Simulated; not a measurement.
Coulomb parameter of the 5f shell of neutral fermium in the model configuration [Rn] 5f10.5 7s2 7p1.5, as a second difference U = [E(n + 0.25) + E(n - 0.25) - 2 E(n)] / (0.25)^2 with all orbitals relaxed. "Bare": the charge of the atom changes with n. "Screened": the 7p shell takes up the change at fixed total charge, which measures U(5f,5f) + U(7p,7p) - 2 U(5f,7p). Method: Dirac Kohn-Sham, PBEsol, spin-unpolarised, spherical densities, point nucleus; open shells are shared between the two j in proportion to 2j + 1; computed with a radial shooting solver on a logarithmic mesh with Libxc functionals.

case                      configuration  E - E(n) (eV)
start             [Rn] 5f10.5 7s2 7p1.5          0.000
bare +0.25       [Rn] 5f10.75 7s2 7p1.5         -3.578
bare -0.25       [Rn] 5f10.25 7s2 7p1.5          4.360
screened +0.25  [Rn] 5f10.75 7s2 7p1.25         -3.130
screened -0.25  [Rn] 5f10.25 7s2 7p1.75          3.546

U(bare) = 12.502 eV, U(screened by 7p) = 6.659 eV, against the Slater integral F0(5f,5f) = 23.170 eV with frozen orbitals. The step up makes a negative ion, whose loosely bound charge lowers the bare value.

Timing: 5 timed runs behind this took 0.21 to 0.23 s of wall time each (median 0.22 s), on one thread (processor not recorded).
